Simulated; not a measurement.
Isoelectronic series with 49 electrons, each ion in its NIST ground configuration. Calculated with a radial shooting solver on a logarithmic mesh with Libxc functionals: scalar-relativistic Kohn-Sham, LDA (Slater exchange, Perdew-Wang correlation), spin-polarised, spherical densities, point nucleus; open shells are filled with parallel spins first (spin-orbit coupling, left out, can overturn this in heavy ions). Total energies (hartree) and mean radii <r> (bohr):

ion    configuration  E (hartree)   4f up  4d down   4d up
Cm47+  [Kr] 4d10 4f3  -29778.6702  0.2821   0.3049  0.3046
Cf49+  [Kr] 4d10 4f3  -31334.0042  0.2731   0.2957  0.2954
Fm51+  [Kr] 4d10 4f3  -32945.3886  0.2646   0.2870  0.2867
No53+  [Kr] 4d10 4f3  -34615.3617  0.2567   0.2789  0.2786

Timing: 4 timed runs behind this needed 0.22 s of wall time each, on one thread (processor not recorded).
